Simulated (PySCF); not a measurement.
## EPR parameters of C6H11O2

Compound: C₆H₁₁O₂ (doublet state).
Geometry (GFN2-xTB, Å), atoms numbered from 1 in this order:
```
atom  x, y, z in Å
C1     2.115   -1.760    0.502
C2     1.586   -0.664    0.073
C3     2.187    0.711    0.317
O4     2.809    1.220   -0.842
C5     0.315   -0.599   -0.776
O6    -0.703   -0.032    0.005
C7    -1.940    0.048   -0.669
C8    -2.969    0.647    0.275
H9     1.943   -2.810    0.483
H10    1.383    1.410    0.558
H11    2.894    0.665    1.153
H12    3.556    0.653   -1.063
H13    0.029   -1.606   -1.116
H14    0.527    0.029   -1.657
H15   -1.834    0.674   -1.569
H16   -2.255   -0.958   -0.992
H17   -2.638    1.627    0.607
H18   -3.088    0.009    1.147
H19   -3.925    0.744   -0.233
```

The hyperfine couplings belong to this conformer and change with its torsions.

Identity: `[H]/[C]=C(/CO)COCC` [radical].

The calculation used UKS B3LYP, pcH-1 on C H O, non-relativistic, mean-field spin-orbit, GIAO (PySCF 2.14.0). The structure is a single GFN2-xTB conformer in the gas phase; no vibrational or solvent corrections. Couplings are sensitive to structure, and on GFN2-xTB geometries they can be far from those on DFT ones. No stability test was run, so a lower SCF solution isn't excluded.

- g1, g2, g3: 2.00179, 2.00226, 2.00257
- g_iso: 2.00221
- Form of g: rhombic: the two nearest values differ by 40 % of g3 − g1
- ⟨S²⟩: 0.7585 (exact 0.7500)
- α and β electrons: 32, 31
- HOMO–LUMO gap, α and β orbitals: 6.31, 4.90 eV
- Total energy: -385.61406 Eh

Isotropic coupling and dipolar principal values T1 to T3, in 10⁻⁴ cm⁻¹; ρ(0) is the spin density at the nucleus (1 × 10⁻⁴ cm⁻¹ = 2.998 MHz):

```
atom  isotope  a_iso     T1     T2    T3  Mulliken spin population  ρ(0) (bohr⁻³)
  C1      13C   97.6  -27.0  -20.0  47.0                      1.03         0.2604
  C2      13C   -3.1   -6.3    0.9   5.4                     -0.17        -0.0082
  C3      13C   18.1   -1.8   -1.6   3.4                      0.04         0.0484
  O4      17O    0.4   -0.6    0.2   0.4                      0.00        -0.0022
  C5      13C   28.3   -2.9   -2.5   5.4                      0.07         0.0754
  O6      17O   -1.0   -0.5    0.1   0.4                      0.00         0.0048
  C7      13C    1.6   -0.2   -0.2   0.3                      0.00         0.0042
  C8      13C    0.1   -0.1    0.0   0.1                      0.00         0.0004
  H9       1H   13.1  -10.8   -2.2  13.0                      0.01         0.0088
 H10       1H    0.3   -1.0   -0.7   1.6                      0.00         0.0002
 H11       1H   -1.3   -2.1   -0.8   2.8                      0.00        -0.0009
 H12       1H    0.5   -0.8   -0.6   1.4                      0.00         0.0003
 H13       1H   -1.5   -2.0   -0.5   2.5                      0.00        -0.0010
 H14       1H    2.6   -1.3   -0.4   1.7                      0.00         0.0018
 H15       1H   -0.1   -0.3   -0.2   0.5                      0.00        -0.0001
 H16       1H    0.0   -0.3   -0.2   0.5                      0.00         0.0000
 H17       1H    0.0   -0.1   -0.1   0.3                      0.00         0.0000
 H18       1H    0.0   -0.2   -0.1   0.3                      0.00         0.0000
 H19       1H    0.0   -0.1   -0.1   0.2                      0.00         0.0000
```

The Mulliken spin populations are largest on C1 (+1.03), C2 (-0.17) and C5 (+0.07). No atom but C1 exceeds +0.15.

Axes: g1 points within 12° of the C1–H9 bond.

Under fast tumbling the dipolar parts average out, and these isotropic splittings remain: 1 × 1H (H9, I = 1/2, 2 lines) with 1.40 mT, 2 × 1H (H13/H14, I = 1/2, 3 lines) with 0.06 mT, 2 × 1H (H10/H11, I = 1/2, 3 lines) with 0.06 mT and 1 × 1H (H12, I = 1/2, 2 lines) with 0.05 mT.

Class means assume fast exchange of nuclei equivalent by connectivity; if that motion is slow, each nucleus keeps its own coupling. The 1H value of +1.6 MHz is a mean of couplings from -4.6 to 7.9 MHz in this one geometry, not an average over conformers.

The 13C coupling of C1 (292.7 MHz) shows only in satellite lines or after enrichment, since that isotope makes up about 1.07 % of natural carbon.

The run took 1.8 min (grids of density and orbitals included) on an Arm Neoverse V1 with one thread, no GPU, on a shared host, and the process peaked at 1.1 GiB of memory.
